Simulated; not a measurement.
The numbers below are computed, except where a source is named.
Q: Cf34+, configuration [Kr] 4d10 4f14 5s2 5p2. Code: a radial shooting solver on a logarithmic mesh with Libxc functionals. Model: scalar-relativistic Kohn-Sham, PBEsol, spin-polarised, spherical densities, finite nucleus; open shells are filled with parallel spins first (spin-orbit coupling, left out, can overturn this in heavy ions); Fermi nuclear charge, rms radius 5.84 fm (estimated from 0.836 A^(1/3) + 0.57 fm). Some entries of the table are withheld. Estimate them.

orbital  occ.  eigenvalue (hartree)  <1/r> (bohr^-1)  r(max) (bohr)
1s up       1             -5017.335            137.9       0.007215
1s down     1             -5017.305            138.0       0.007215
2s up       1             -993.4861            32.58        0.04371
2s down     1             -993.4689            32.58        0.04371
2p up       3             -813.6326            26.21        0.03806
2p down     3             -813.6078            26.21        0.03806
3s up       1             -284.2467            11.95         0.1241
3s down     1             -284.2269            11.95         0.1242
3p up       3             -234.9795            10.18         0.1285
3p down     3             -234.9581            10.18         0.1285
3d up       5             -196.3827            9.376         0.1053
3d down     5             -196.3622            9.376         0.1053
4s up       1             -102.0670            5.281         0.2745
4s down     1             -102.0338            5.281         0.2745
4p up       3             -85.81775            4.581         0.2958
4p down     3             -85.78039            4.583         0.2958
4d up       5             -70.99351            4.157            (1)
4d down     5             -70.95058            4.160            (2)
4f up       7             -55.96493            3.843         0.2529
4f down     7             -55.92117            3.847         0.2528
5s up       1             -48.95998              (3)         0.5413
5s down     1             -48.74240              (4)         0.5402
5p up       2                   (5)            2.352         0.5911
5p down     0                   (6)            2.354         0.5901

A: 
(1) 4d up r(max) (bohr): 0.2972
(2) 4d down r(max) (bohr): 0.2972
(3) 5s up <1/r> (bohr^-1): 2.640
(4) 5s down <1/r> (bohr^-1): 2.647
(5) 5p up eigenvalue (hartree): -42.93907
(6) 5p down eigenvalue (hartree): -42.70314

The calculation behind this took 0.23 s of wall time on one thread (processor not recorded).
